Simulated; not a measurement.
Values are calculated unless marked as measured or tabulated.
Species: Rf12+. Configuration: [Rn] 5f6. Code: a radial shooting solver on a logarithmic mesh with Libxc functionals. Model: scalar-relativistic Kohn-Sham, BLYP, spin-polarised, spherical densities, point nucleus; open shells are filled with parallel spins first (spin-orbit coupling, left out, can overturn this in heavy ions).

Radial electron density D(r) = 4 pi r^2 rho(r):

```
   r/bohr * D(r) (the largest magnitude, 213, reaches the edge; | marks zero)
0.0004813 |    *
0.0006368 |      *
0.0008493 |         *
 0.001124 |            *
 0.001499 |                 *
 0.001983 |                      *
 0.002645 |                            *
   0.0035 |                                 *
 0.004668 |                                      *
 0.006176 |                                        *
 0.008237 |                                       *
   0.0109 |                                    *
  0.01454 |                                  *
  0.01923 |                                      *
  0.02565 |                                                *
  0.03394 |                                                      *
  0.04527 |                                                  *
   0.0599 |                                           *
  0.07989 |                                                *
   0.1057 |                                                     *
    0.141 |                                        *
   0.1865 |                                   *
   0.2488 |                                        *
   0.3292 |                          *
   0.4391 |               *
   0.5809 |             *
   0.7748 |        *
    1.025 |    *
    1.367 | *
    1.809 *
    2.413 *
    3.193 *
```

D(r) has 4 maxima, at r = 0.00643, 0.0350, 0.0999, 0.239 bohr, and minima at 0.0140, 0.0618, 0.172 bohr, inside which lie 1.79, 10.60, 30.08 electrons.

Time and hardware: the run behind this took 0.38 s of wall time on one thread (processor not recorded).
